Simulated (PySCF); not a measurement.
C2H6O2Si2. Atoms are numbered in the order given.

```xyz
12

O     -2.0299     1.3770     0.1022
C     -1.0923     0.6515    -0.1198
C     -1.1783    -0.8704    -0.1584
Si     0.4958    -1.5439     0.4297
O      1.4930    -0.2507     0.0250
Si     0.7610     1.2105    -0.3530
H     -1.2621    -1.1517    -1.2262
H     -2.0870    -1.2235     0.3523
H      0.5321    -1.7937     1.8991
H      0.9212    -2.7703    -0.2993
H      1.0755     1.6236    -1.7509
H      1.1434     2.2856     0.6022
```

Geometry: PBE0-D3(BJ)/def2-SVP. This is a generated structure with no PubChem entry under its InChIKey; it may be hypothetical. One conformer was computed; it need not be the lowest.

Computed with PBE/def2-TZVP (PySCF).

Atomic charges (e):

```json
[
 {"atom": "O1", "meta-Löwdin": "-0.35", "IAO": "-0.36"},
 {"atom": "C2", "meta-Löwdin": "0.16", "IAO": "0.13"},
 {"atom": "C3", "meta-Löwdin": "…", "IAO": "-0.63"},
 {"atom": "Si4", "meta-Löwdin": "0.82", "IAO": "0.97"},
 {"atom": "O5", "meta-Löwdin": "…", "IAO": "-0.85"},
 {"atom": "Si6", "meta-Löwdin": "…", "IAO": "0.87"},
 {"atom": "H7", "meta-Löwdin": "0.16", "IAO": "0.18"},
 {"atom": "H8", "meta-Löwdin": "0.15", "IAO": "0.18"},
 {"atom": "H9", "meta-Löwdin": "…", "IAO": "-0.13"},
 {"atom": "H10", "meta-Löwdin": "…", "IAO": "-0.13"},
 {"atom": "H11", "meta-Löwdin": "-0.09", "IAO": "-0.12"},
 {"atom": "H12", "meta-Löwdin": "-0.08", "IAO": "-0.11"}
]
```

**Question.** Complete the blanks. (The exact figures need the calculation; the answer reports its results.)

**Answer.** 
- C3, meta-Löwdin: -0.51
- O5, meta-Löwdin: -0.78
- Si6, meta-Löwdin: 0.73
- H9, meta-Löwdin: -0.10
- H10, meta-Löwdin: -0.10

Computed Mayer and Wiberg (Löwdin basis) orders of the bonds:
| bond | Mayer | Wiberg |
|---|---|---|
| O1–C2 | 2.09 | 2.73 |
| C2–C3 | 0.90 | 1.26 |
| C3–Si4 | 0.97 | 1.09 |
| Si4–O5 | 1.14 | 1.51 |
| C2–Si6 | 0.95 | 0.98 |
| O5–Si6 | 1.15 | 1.53 |
| C3–H7 | 0.89 | 0.80 |
| C3–H8 | 0.92 | 0.85 |
| Si4–H9 | 0.93 | 0.93 |
| Si4–H10 | 0.93 | 0.93 |
| Si6–H11 | 0.92 | 0.93 |
| Si6–H12 | 0.92 | 0.93 |
